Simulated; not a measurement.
Task: The lawrencium ion Lr3+, [Rn] 5f14. Method: non-relativistic Kohn-Sham, r2SCAN, spin-polarised, spherical densities, point nucleus; meta-GGA in the generalised Kohn-Sham scheme; computed with a radial shooting solver on a logarithmic mesh with Libxc functionals. Every spin shell is full or empty, so the densities are truly spherical. Functionals are evaluated on that one density, not self-consistently. Rank these orbital-free kinetic functionals by their error against the exact value of the orbitals, and give that value: Thomas-Fermi, von Weizsacker, TF + vW/9, TF + vW/5, APBEK, Thakkar, Pearson, LKT, PG1, Ernzerhof.

Result: Exact: 33556.2 hartree. From best to worst, with 100 (|E| - |E exact|)/|E exact| (equal figures are ties): APBEK +0.06, Ernzerhof -0.44, TF + vW/9 -0.62, Pearson -0.75, Thakkar -0.83, TF + vW/5 +2.27, Thomas-Fermi -4.24, PG1 +11.27, LKT +14.49, von Weizsacker -67.48.

Run time: the calculation behind this needed 0.47 s on one thread (processor not recorded).
